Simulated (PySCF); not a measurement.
PySCF was given this input:
```python
from pyscf import gto, scf, solvent

mol = gto.Mole()
mol.atom = '''
    Si    1.21557182    0.33433332    0.49230152
    F     1.82604117    0.54327991   -0.98575016
    O    -0.37180005    0.12329087    0.40320912
    C    -1.17288102   -0.81800746   -0.26419916
    C    -2.63766283   -0.44979831   -0.08887988
    H     1.95623877   -0.81809151    0.98189974
    H     1.29875996    1.58847725    1.20247403
    H    -0.97895232   -1.81456770    0.15046848
    H    -0.90836394   -0.83225365   -1.32776476
    H    -2.82295905    0.53892074   -0.50010015
    H    -3.26533966   -1.17313419   -0.60191192
    H    -2.89409637   -0.43902881    0.96726610
'''
mol.basis = '6-31g'
mol.verbose = 3
mol.build()

mf = scf.RHF(mol)
mf = mf.ddCOSMO()
mf.with_solvent.eps = 19.264
mf.kernel()
```

Task: Give the HOMO energy at the level PySCF with HF/6-31G, ddCOSMO(2-propanol).

Result: -12.13 eV

Task: What is the computed total energy (HF/6-31G, ddCOSMO(2-propanol))?

Result: -542.9707 Eh

Task: Give the HOMO-LUMO gap at the level HF/6-31G, ddCOSMO(2-propanol).

Result: 16.50 eV

Task: Give the dipole moment at the level HF/6-31G, ddCOSMO(2-propanol).

Result: 2.58 D
